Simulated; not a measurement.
Pu38+, 56 electrons, occupied as [Kr] 4d10 4f10 (the NIST ground configuration). Calculated with a radial shooting solver on a logarithmic mesh with Libxc functionals: scalar-relativistic Kohn-Sham, r2SCAN, spin-polarised, spherical densities, finite nucleus; open shells are filled with parallel spins first (spin-orbit coupling, left out, can overturn this in heavy ions); meta-GGA in the generalised Kohn-Sham scheme; Fermi nuclear charge, rms radius 5.8948 fm.

Normalised radial functions P(r) = r R(r), r in bohr:

r	4d up
0.000973	0.0001
0.001247	0.0001
0.001585	0.0002
0.002015	0.0004
0.002562	0.0008
0.003256	0.0015
0.00414	0.0029
0.005305	0.0055
0.006744	0.0103
0.008573	0.0190
0.0109	0.0347
0.01385	0.0625
0.01761	0.1102
0.02239	0.1889
0.02869	0.3171
0.03648	0.4980
0.04637	0.7333
0.05895	0.9909
0.07494	1.1885
0.09526	1.1906
0.1221	0.8303
0.1552	0.0780
0.1973	-0.9025
0.2508	-1.7212
0.3188	-1.9821
0.4053	-1.6098
0.5194	-0.9043
0.6603	-0.3462
0.8394	-0.0817
1.067	-0.0105

4d up: eigenvalue -2056.7 eV, 1 radial node at r = 0.158 bohr, <r> = 0.329 bohr, 90 % of the charge inside 0.481 bohr.

The calculation behind this took 0.2 s on one thread (processor not recorded).
